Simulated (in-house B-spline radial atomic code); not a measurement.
# Binding energies in Md+

NIST's tabulated ground configuration is [Rn] 5f13 7s1; each binding energy is the energy of the ion with one electron taken from that subshell, relaxed, less that of the parent. All numbers are computed (Dirac-Hartree-Fock, average of configuration; Fermi nucleus of rms radius 5.89206 fm) with an all-electron radial atomic-structure program (B-spline basis), not measured. Energies include first-order Breit, QED and recoil terms.

| subshell | X-ray name | binding energy (eV) | -ε (eV) | relaxation (eV) |
| --- | --- | --- | --- | --- |
| 2p1/2 | L2 | 27449.4 | 27680.7 | 78.0 |
| 2p3/2 | L3 | 21366.8 | 21516.5 | 69.7 |
| 3p1/2 | M2 | 7020.2 | 7097.3 | 44.4 |
| 3d3/2 | M4 | 4902.9 | 4958.8 | 43.9 |
| 4p1/2 | N2 | 1837.5 | 1868.1 | 22.5 |
| 4p3/2 | N3 | 1439.9 | 1463.5 | 20.0 |
| 4d3/2 | N4 | 1121.1 | 1143.7 | 20.6 |
| 4d5/2 | N5 | 1050.9 | 1071.9 | 19.9 |
| 5p1/2 | O2 | 400.7 | 412.8 | 10.2 |
| 5p3/2 | O3 | 298.9 | 308.2 | 8.6 |
| 5d3/2 | O4 | 171.9 | 179.8 | 7.6 |
| 5d5/2 | O5 | 156.7 | 163.9 | 7.1 |
| 6p1/2 | P2 | 49.74 | 52.23 | 2.19 |
| 6p3/2 | P3 | 33.38 | 34.84 | 1.39 |
| 5f | - | 15.76 | 19.85 | 4.24 |
| 7s | - | 11.68 | 11.77 | 0.05 |

Relaxation = -ε minus the binding energy without Breit, QED and recoil terms.

Emission lines follow as differences of binding energies, with λ = 12398.42 eV·Å / E:

| line | holes | energy (eV) | wavelength (Å) |
| --- | --- | --- | --- |
| L2-M4 | 2p1/2 → 3d3/2 | 22546.5 | 0.5499 |
| L2-N4 | 2p1/2 → 4d3/2 | 26328.3 | 0.47092 |

Q: What does it cost to remove two 5d3/2 electrons?

A: 362.78 eV, which is 18.9 eV more than the two single binding energies together.

Q: What does it cost to remove both a 2p1/2 and a 7s electron?

A: 27470 eV, which is 8.46 eV more than the two single binding energies together.

Time and hardware: 39 timed runs behind this needed 1.3 to 2.1 s of wall time each (median 1.4 s), on one thread (processor not recorded).
